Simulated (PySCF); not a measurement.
Several orderings of computed values.

All species are isolated and taken at one optimised geometry, non-relativistic unless stated. Electronic properties by PySCF.

Dipoles, sizes and rotational constants follow the conformer. The torsions of the flexible species, by atom-mapped SMILES:
- `[CH2:1]=[CH:2][c:3]1[n:4][cH:5][cH:6][n:7]1[CH3:8]`: C1–C2–C3–N4 0°
- `[CH3:1][SiH2:2][S:3][Si@H:4]([F:5])[SiH3:6]`: C1–Si2–S3–Si4 -74°, Si2–S3–Si4–F5 39°
- `[CH3:1][NH:2][c:3]1[cH:4][cH:5][cH:6][cH:7][n:8]1`: C1–N2–C3–C4 14°
- `[CH:1]#[C:2][C@H:3]([C:4]#[N:5])[CH2:6][CH2:7][NH2:8]`: C2–C3–C6–C7 -172°, C3–C6–C7–N8 60°, H–N8–C7–C6 69°, H–N8–C7–C6 -172°
- `[F:1][C:2]([F:3])([F:4])[CH2:5][P:6]1(=[S:7])[CH:8]=[CH:9]1`: F1–C2–C5–P6 -158°, C2–C5–P6–S7 -68°
- `[CH3:1][NH:2][c:3]1[cH:4][cH:5][n:6][cH:7][cH:8]1`: C1–N2–C3–C4 -168°
- `[CH2:1]=[N:2][SiH2:3][N:4]([CH3:5])[C:6]([CH3:7])=[O:8]`: C1–N2–Si3–N4 125°, N2–Si3–N4–C5 110°, Si3–N4–C6–C7 180°
- `[CH2:1]=[CH:2][CH2:3][n:4]1[cH:5][cH:6][n:7][cH:8]1`: C1–C2–C3–N4 -124°, C2–C3–N4–C5 -95°
- `[F:1]/[CH:2]=[CH:3]\[CH2:4][SiH2:5][F:6]`: C2–C3–C4–Si5 -99°, C3–C4–Si5–F6 -60°
- `[CH3:1][P@:2]1(=[S:3])[CH:4]=[C:5]1[C:6]([F:7])([F:8])[F:9]`: C4–C5–C6–F7 -5°
- `[CH3:1][CH2:2][c:3]1[cH:4][n:5][cH:6][cH:7][n:8]1`: C1–C2–C3–C4 85°
- `[CH3:1][SiH2:2][Si@@H:3]([F:4])[S:5][SiH3:6]`: C1–Si2–Si3–F4 154°, Si2–Si3–S5–Si6 -160°

Problem. Rank by lowest triplet excitation (Tamm–Dancoff), highest first (TDA CAM-B3LYP/def2-SVPD at GFN2-xTB geometries).
A. `C#C[C@H](C#N)CCN`
B. `C=Cc1nccn1C`
C. `Cc1ccnnc1C`
D. `FC(F)(F)CP1(=S)C=C1`
E. `C[SiH2]S[Si@H](F)[SiH3]`
F. `CNc1ccccn1`

Solution. A (5.49 eV), E (5.19 eV), D (4.15 eV), F (3.75 eV), B (3.14 eV), C (2.98 eV).

Problem. Rank by dipole moment, highest first (CAM-B3LYP/def2-SVPD at GFN2-xTB geometries).
A. `C[SiH2]S[Si@H](F)[SiH3]`
B. `C=N[SiH2]N(C)C(C)=O`
C. `CNc1ccncc1`
D. `C(C=C)n1cncc1`
E. `C=Cc1n(ccn1)C`
F. `FC(F)(F)CP1(=S)C=C1`
G. `c1cnnc(c1C)C`

Solution. F (5.00 D), G (4.62 D), C (4.39 D), D (4.13 D), E (3.91 D), B (2.10 D), A (0.93 D).

Problem. Give the two extremes of that set in atomic units.

Solution. `C[SiH2]S[Si@H](F)[SiH3]`: 0.36 au; `FC(F)(F)CP1(=S)C=C1`: 1.97 au.

Problem. Rank by HOMO–LUMO gap, lowest first (CAM-B3LYP/def2-SVPD at GFN2-xTB geometries).
A. `C[P@]1(=S)C=C1C(F)(F)F`
B. `C=CCn1ccnc1`
C. `C#C[C@H](C#N)CCN`
D. `C=Cc1nccn1C`
E. `F/C=C\C[SiH2]F`
F. `c1cc(ccn1)NC`
G. `CCc1nccnc1`

Solution. D (7.50 eV), A (7.65 eV), G (8.33 eV), F (8.43 eV), B (8.71 eV), E (9.45 eV), C (9.90 eV).

Problem. Rank by lowest singlet excitation, lowest first (TDDFT CAM-B3LYP/def2-SVPD at GFN2-xTB geometries).
A. `CCC1=NC=CN=C1`
B. `F/C=C\C[SiH2]F`
C. `C([C@@H](C#N)C#C)CN`
D. `CNC1=CC=CC=N1`
E. `CNc1ccncc1`
F. `C=CCn1ccnc1`
G. `Cc1ccnnc1C`
H. `C[SiH2]S[Si@H](F)[SiH3]`

Solution. G (3.76 eV), A (4.22 eV), D (4.72 eV), E (5.19 eV), H (5.56 eV), F (6.17 eV), C (6.51 eV), B (6.64 eV).

Problem. Rank by electronic spatial extent ⟨r²⟩ about the centre of nuclear charge, lowest first (CAM-B3LYP/def2-SVPD at GFN2-xTB geometries).
A. `C=N[SiH2]N(C)C(C)=O`
B. `c1cc(C)c(C)nn1`
C. `C[SiH2][Si@@H](F)S[SiH3]`
D. `S([Si@H](F)[SiH3])[SiH2]C`
E. `CNc1ccncc1`
F. `C(F)(F)(C1[P@](C=1)(=S)C)F`

Solution. B (885 bohr²), E (982 bohr²), A (1248 bohr²), D (1628 bohr²), F (1791 bohr²), C (1867 bohr²).

Problem. Rank by smallest rotational constant, lowest first (GFN2-xTB).
A. `c1cnc(cn1)CC`
B. `C=N[SiH2]N(C)C(C)=O`
C. `C[SiH2]S[Si@H](F)[SiH3]`
D. `C(#N)[C@@H](C#C)CCN`
E. `C[P@]1(=S)C=C1C(F)(F)F`

Solution. E (0.618 GHz), C (0.796 GHz), B (1.016 GHz), D (1.081 GHz), A (1.309 GHz).

Problem. By how much do the two ends of that ranking differ?

Solution. By 0.691 GHz, between `CCc1cnccn1` and `C[P@]1(=S)C=C1C(F)(F)F`.

Timing: 13 timed runs behind this (TDDFT CAM-B3LYP/def2-SVPD; inputs of 12 to 18 atoms) took 36 s to 3 min of wall time each (median 58 s), on one thread of various Arm Neoverse and Intel Xeon processors (where recorded). Some hosts were shared, so the times are rough.
